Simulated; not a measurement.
The numbers below are computed, except where a source is named.
Og, configuration [Rn] 5f14 6d10 7s2 7p6 (a chosen configuration; the ground configuration is not known). Level of theory: scalar-relativistic Kohn-Sham, r2SCAN, spin-unpolarised, spherical densities, finite nucleus; meta-GGA in the generalised Kohn-Sham scheme; Fermi nuclear charge, rms radius 6.14 fm (estimated from 0.836 A^(1/3) + 0.57 fm) (a radial shooting solver on a logarithmic mesh with Libxc functionals).

Normalised radial functions P(r) = r R(r), r in bohr:

r,7s
0.0008021,0.0776
0.001286,0.0910
0.002062,0.0995
0.003305,0.0953
0.005299,0.0672
0.008496,0.0051
0.01362,-0.0825
0.02184,-0.1365
0.03529,-0.0493
0.05657,0.1521
0.0907,0.1060
0.1454,-0.2354
0.2331,0.0395
0.3737,0.2866
0.5992,-0.4495
0.9606,0.0559
1.54,0.8934
2.469,0.5279
3.99,0.0904
6.397,0.0036

7s: eigenvalue -28.584 eV, 6 radial nodes at r = 0.00875, 0.0398, 0.105, 0.226, 0.454, 0.939 bohr, <r> = 1.80 bohr, 90 % of the charge inside 2.58 bohr.

Timing: the calculation behind this took 0.17 s on one thread (processor not recorded).
